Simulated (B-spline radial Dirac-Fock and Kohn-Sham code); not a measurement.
# Photoemission from Bh⁷⁺ at 13900 eV, detector at θ = 45°, φ = 0°

System: Bh⁷⁺ in the configuration [Rn] 5f14 (predicted ground configuration). Level of theory: Dirac-Hartree-Slater photoionisation with a Latter tail; cross sections with all multipoles, angular parameters from the dipole term and its interference with E2; a radial atomic solver. Thresholds are orbital energies of the model. For linearly polarised light dσ/dΩ = σ/(4π) [1 + β P₂(cos θ) + (δ + γ cos²θ) sin θ cos φ], with θ from the polarisation vector and φ the angle between the beam and the projection of the electron momentum on the plane normal to the polarisation. The dipole factor is 1 + βP₂ and the non-dipole term is the rest of the bracket. Open shells are filled statistically over j.

```
subshell  threshold (eV)  σ (kb)     β      γ       δ  dipole factor  non-dipole term  dσ/dΩ (kb/sr)
      3s          9072.5    3.34  1.51   1.05  -0.013          1.377           +0.361          0.462
   3p1/2          8630.6    5.23  1.51   0.11  -0.012          1.377           +0.032          0.587
   3p3/2          6600.4    10.7  1.59  -0.04   0.042          1.397           +0.017           1.20
   3d3/2          5895.5    8.63  1.33   0.81   0.181          1.333           +0.414           1.20
   3d5/2          5527.7    10.4  1.26   1.09   0.169          1.314           +0.504           1.50
      4s          2598.2    1.14  1.59   0.21  -0.018          1.397           +0.063          0.132
   4p1/2          2383.4    1.59  1.67   0.10  -0.019          1.418           +0.023          0.182
   4p3/2          1813.0    2.94  1.73   0.22   0.044          1.432           +0.109          0.360
   4d3/2          1473.3    2.04  1.45   1.20   0.146          1.361           +0.529          0.306
   4d5/2          1376.3    2.46  1.26   1.37   0.154          1.314           +0.591          0.373
   4f5/2           927.9   0.424  0.87   1.88   0.420          1.218           +0.962         0.0736
   4f7/2           899.7   0.492  0.81   1.89   0.439          1.203           +0.980         0.0854
      5s           712.1   0.347  1.61   0.09  -0.019          1.402           +0.018         0.0392
   5p1/2           618.1   0.453  1.69   0.16  -0.019          1.423           +0.043         0.0529
   5p3/2           460.2   0.798  1.76   0.30   0.044          1.439           +0.136          0.100
   5d3/2           321.6   0.480  1.46   1.28   0.138          1.366           +0.551         0.0732
   5d5/2           298.5   0.571  1.25   1.42   0.150          1.312           +0.607         0.0872
   5f5/2           137.8  0.0772  0.86   1.88   0.412          1.215           +0.956         0.0133
   5f7/2           133.3  0.0882  0.80   1.89   0.433          1.199           +0.973         0.0153
      6s           193.4  0.0818  1.61   0.06  -0.019          1.403           +0.008        0.00918
   6p1/2           160.9  0.0956  1.70   0.17  -0.019          1.424           +0.048         0.0112
   6p3/2           129.0   0.156  1.76   0.32   0.044          1.441           +0.142         0.0197
```

Values without a named source are computed, but for edge energies of neutral atoms, which are taken from tables.
